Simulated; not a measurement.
Program: an electronic-structure code. Geometries: PBE0-D4/def2-TZVP. ΔE: electronic, gas phase. CCSD(T)/CBS is the MP2 limit (def2-TZVPP, def2-QZVPP) plus CCSD(T) − MP2 in def2-TZVPP, frozen cores. This one scheme is used for every species. Functionals use def2-TZVPP. One conformer a species, not always the lowest.

Reaction (ligand exchange at the Si–N bond): `CCO[SiH2]N` + CH₃OH → `CCO[SiH2]OC` + NH₃

(1) Is it downhill or uphill in electronic energy at CCSD(T)/CBS, and by how much? (An estimate is asked.)

(2) What do these levels give: ωB97X-V, PBE0, HF/def2-TZVPP, SCS-MP2/def2-QZVPP, HF/CBS(def2), MP2/CBS(def2)? (Estimate.)

Largest T1 diagnostic among the species: 0.011.

Answers

(1) The calculation gave: Downhill: ΔE = -48.2 kJ/mol.

(2) The program gave: ωB97X-V -47.4, PBE0 -41.9, HF/def2-TZVPP -50.4, SCS-MP2/def2-QZVPP -49.5, HF/CBS(def2) -50.9, MP2/CBS(def2) -48.2 kJ/mol.

The D4 term adds −3.2 kJ/mol with B3LYP and −2.0 kJ/mol with PBE0; it sums over pairs of atoms, weighted by their polarisabilities, and B3LYP, whose exchange is more repulsive, gets the larger term.

B3LYP here is the variant with VWN-RPA as its local correlation; programs differ in this.

Wall times of runs on species here: CCSD(T)/def2-QZVPP single point (2 runs), 10 to 87 s each. They ran on 2 threads of AMD EPYC 7R13 (where recorded). Some shared hosts; development build.
